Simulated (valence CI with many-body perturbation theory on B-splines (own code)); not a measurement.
Results of a calculation; reference values are marked as such.
**Sg⁸³⁺: what the settings do**

Level of theory: configuration interaction combined with many-body perturbation theory (CI+MBPT): five valence electrons over a frozen Dirac-Fock core [Ar], a basis of 6 s, 6 p, 5 d, 5 f, 1 g functions for each j, with the one-electron correlation potential Σ1 (screened to all orders), the two-electron term Σ2, the three-electron term Σ3, Breit, model QED; selected single and double excitations, second order for the rest, scaled by the run's own slope (own B-spline code, finite nucleus).

The last digits are not significant, and no measured levels were compared; by estimate large intervals hold to a few tenths of a per cent, small ones and those within an open d or f shell to about a per cent. The list stops below the first excitations out of the core. Only levels of the ground parity were solved; by the run's estimate the other parity begins above the list, which can be wrong where configurations are misplaced.

The reference run has the lowest level (3d3/2^4 3d5/2) J=5/2 and an ionisation energy of 11709.2 eV. Its largest variational space holds 9994 state functions.

Levels are named by their leading jj configuration (3d3/2^4 stands for four electrons in 3d with j = 3/2), which in mixed levels can hold well under half, so a name can repeat and another be missing. Letters in brackets count levels of one name in rising energy.

Changed runs:
A. scale of Σ1 1 → 0; scale of Σ2 1 → 0; three-electron term on → off
B. selection threshold (hartree) 2e-08 → 1e-05; factor on the speed of light 1 → 10; QED terms on → off
C. scale of Σ1 1 → 0
D. scale of Σ2 1 → 3 (bad on purpose)

Excitation energies of the reference run in cm⁻¹, and shifts in cm⁻¹:

| Level | Reference | A | C | D |
| --- | --- | --- | --- | --- |
| (3d3/2^3 3d5/2^2) J=5/2 [a] | 2951120 | -19465 | -6832 | +22597 |
| (3d3/2^3 3d5/2^2) J=11/2 | 3065210 | -18468 | -6816 | +24528 |
| (3d3/2^3 3d5/2^2) J=7/2 [a] | 3075170 | -17509 | -6837 | +19417 |
| (3d3/2^3 3d5/2^2) J=3/2 | 3119150 | -14749 | -6864 | +15222 |
| (3d3/2^3 3d5/2^2) J=9/2 | 3160820 | -16913 | -6854 | +18819 |
| (3d3/2^3 3d5/2^2) J=5/2 [b] | 3226770 | -14399 | -6881 | +11955 |
| (3d3/2^3 3d5/2^2) J=7/2 [b] | 3275260 | -13225 | -6886 | +12540 |
| Ionisation energy (eV) | 11709.2 | -13.7 | -2.1 | +23.1 |

Run B ends with another lowest level, (3d3/2^2 3d5/2^3) J=5/2, and an ionisation energy of 11755.4 eV.

Cost: 5 timed runs behind this needed 8.8 to 10 s of wall time each (median 9.8 s), on one thread of AMD EPYC 9R45 (Zen 5). The hosts were shared, so the times are rough.
